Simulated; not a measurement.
Starting geometry of a relaxation: ClH6Si3 (charge +1), drawn as [SiH2+][Si@@H]([SiH3])Cl.

```xyz
10

Si     1.9972     0.3916     0.2117
Si    -1.6369     0.4280     0.0259
Cl     0.2604    -1.8246    -1.9223
Si     0.1763    -0.8711    -0.0606
H      2.2804     1.4812    -0.7340
H      2.9062     0.1370     1.3389
H     -1.6927     1.0998     1.3326
H     -1.5629     1.4356    -1.0424
H     -2.8391    -0.3983    -0.1576
H      0.1111    -1.8792     1.0078
```
Charge +1, spin multiplicity 1.

The numbers are results of PBE0-D3(BJ)/def2-TZVP, restricted as run, not measurements.

After 26 energy evaluations the energy has fallen by 25.8 kcal/mol and it rearranges, SMILES [SiH3][Si@@H]1[SiH2][Cl+]1. Against the intended bonding: Newly counted as bonds: Si1–Cl3 (3.53 → 2.21 Å). The end point (C1): minimum.

Final geometry:
```xyz
10

Si     2.0997     0.1629    -0.0300
Si    -1.9730     0.5121     0.0261
Cl     1.0515    -1.2325    -1.3848
Si     0.0348    -0.6016     0.5415
H      2.2541     1.4277    -0.7692
H      3.3236    -0.5217     0.4211
H     -2.4175     1.0778     1.3196
H     -1.5898     1.5401    -0.9659
H     -2.8787    -0.5266    -0.5106
H      0.0952    -1.8381     1.3520
```

Another start of this set ends 11.0 kcal/mol lower at this level ([SiH2]1[SiH2][Cl+][SiH2]1; C2v). Bonds are judged by distance (1.2 times the sum of covalent radii, 1.32 for bridging hydrogen, 1.5 where pieces are held stiffly; atoms across a flat four-ring of two O, N, S or halogen bridges, and doubly bridged s-block atoms, are not joined).

The first relaxation and Hessian took about 7 core-minutes (a rough figure).
